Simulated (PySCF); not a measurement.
## Po⁺: excitation energy

Po⁺ [Xe] 4f14 5d10 6s2 6p3 (4S) → Po⁺ [Xe] 4f14 5d10 6s1 6p4 (4P), as a difference of total energies. All numbers are calculated (PySCF 2.14, a scalar-relativistic core potential, in aug-cc-pVTZ-PP with ECP60MDF (6s5p4d2f, 55 functions)). Correlated levels: valence: 5s2 5p6 5d10 frozen. The calculations carry no spin-orbit coupling.

| method | excitation energy (cm⁻¹) |
| --- | --- |
| UHF | 92648 |
| LDA | 98111 |
| PBE | 96659 |
| PBE0 | 96191 |
| r2SCAN | 95769 |
| PW91 | 96803 |
| BP86 | 96475 |
| PBEsol | 97219 |
| BHandHLYP | 95486 |
| MP2 (valence) | 91475 |
| SCS-MP2 (valence) | 91198 |

Spin-orbit coupling is strong in these open shells (close to jj coupling). The scalar numbers leave it out and a first-order estimate fails, so it can dominate the gap to the real levels.
